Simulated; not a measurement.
Ra II, 87 electrons, occupied as [Rn] 7s1. Calculated with a radial shooting solver on a logarithmic mesh with Libxc functionals: scalar-relativistic Kohn-Sham, BLYP, spin-polarised, spherical densities, finite nucleus; open shells are filled with parallel spins first (spin-orbit coupling, left out, can overturn this in heavy ions); Fermi nuclear charge, rms radius 5.7211 fm.

Local quantities along the radius. ELF = 1/(1 + alpha^2) is the electron localisation function; alpha = (tau - tau_W)/tau_unif compares the Pauli kinetic energy density with that of the uniform gas (summed over spins); -r V(r) is the screened charge that the Kohn-Sham potential of spin up presents (atomic units); r v_xc is r times the local exchange-correlation potential of spin up (hartree bohr). tau is taken from the large components.

r (bohr)     ELF    alpha  -r V(r)   r v_xc
0.0006673  1.000  0.01917    87.66  -0.1344
0.0007831  1.000  0.02000    87.59  -0.1430
0.000919   1.000  0.02102    87.50  -0.1530
0.001078   1.000  0.02229    87.40  -0.1646
0.001266   0.999  0.02387    87.28  -0.1780
0.001485   0.999  0.02585    87.15  -0.1934
0.001743   0.999  0.02835    86.99  -0.2108
0.002045   0.999  0.03154    86.80  -0.2303
0.0024     0.999  0.03568    86.58  -0.2520
0.002816   0.998  0.04112    86.33  -0.2757
0.003305   0.998  0.04843    86.03  -0.3013
0.003879   0.997  0.05844    85.69  -0.3285
0.004552   0.995  0.07251    85.29  -0.3568
0.005341   0.991  0.09280    84.83  -0.3856
0.006268   0.985   0.1229    84.30  -0.4142
0.007356   0.972   0.1690    83.70  -0.4414
0.008632   0.945   0.2412    83.00  -0.4662
0.01013    0.888   0.3560    82.21  -0.4877
0.01189    0.777   0.5362    81.31  -0.5053
0.01395    0.610   0.7999    80.28  -0.5197
0.01637    0.443    1.121    79.12  -0.5326
0.01921    0.348    1.370    77.81  -0.5491
0.02254    0.345    1.377    76.35  -0.5800
0.02646    0.432    1.146    74.72  -0.6386
0.03105    0.574   0.8621    72.92  -0.7177
0.03643    0.693   0.6656    70.91  -0.7953
0.04275    0.743   0.5887    68.68  -0.8559
0.05017    0.710   0.6388    66.24  -0.8921
0.05888    0.583   0.8449    63.57  -0.9038
0.0691     0.416    1.184    60.67  -0.9032
0.08108    0.350    1.362    57.57  -0.9236
0.09515    0.442    1.124    54.30   -1.014
0.1117     0.612   0.7957    50.86   -1.139
0.131      0.706   0.6451    47.24   -1.220
0.1538     0.659   0.7197    43.49   -1.227
0.1805     0.452    1.100    39.65   -1.176
0.2118     0.299    1.533    35.73   -1.133
0.2485     0.400    1.224    31.88   -1.235
0.2916     0.625   0.7743    28.11   -1.412
0.3422     0.717   0.6275    24.45   -1.488
0.4016     0.658   0.7207    21.07   -1.446
0.4713     0.463    1.076    18.01   -1.326
0.5531     0.318    1.465    15.28   -1.222
0.649      0.414    1.190    12.89   -1.235
0.7616     0.614   0.7923    10.77   -1.300
0.8938     0.651   0.7327    8.880   -1.287
1.049      0.527   0.9469    7.247   -1.206
1.231      0.383    1.269    5.891   -1.118
1.444      0.388    1.256    4.803   -1.072
1.695      0.548   0.9073    3.949   -1.061
1.989      0.683   0.6806    3.267   -1.026
2.334      0.666   0.7079    2.730  -0.9486
2.739      0.491    1.018    2.332  -0.8545
3.215      0.303    1.517    2.054  -0.7707
3.772      0.306    1.507    1.874  -0.7154
4.427      0.554   0.8964    1.742  -0.6611
5.195      0.845   0.4284    1.603  -0.5678
6.097      0.959   0.2057    1.477  -0.4647
7.154      0.989   0.1062    1.377  -0.3734
8.396      0.996  0.05939    1.298  -0.2972
9.853      0.999  0.03559    1.232  -0.2318
11.56      0.999  0.02261    1.176  -0.1763

On this mesh the ELF has minima near r = 0.023, 0.081, 0.21, 0.55, 1.2, 3.2 bohr, which separate the shells, and maxima near 0.043 (0.74), 0.13 (0.71), 0.34 (0.72), 0.89 (0.65), 2.0 (0.68).

Self-consistent cycle (total energy in hartree, residual of the potential): 1: -24956.67949, 1e+01; 2: -24963.26959, 7e+00; 3: -24964.14956, 1e+00; 4: -24963.91868, 1e-01; 5: -24963.92777, 6e-02; 6: -24963.93389, 2e-02; 7: -24963.93401, 2e-03; 8: -24963.93402, 4e-04; 9: -24963.93402, 5e-05; 10: -24963.93402, 4e-06; 11: -24963.93402, 1e-06; 12: -24963.93402, 4e-08; 13: -24963.93402, 3e-08; 14: -24963.93402, 2e-08.

Timing: the calculation behind this took 0.34 s on one thread (processor not recorded).
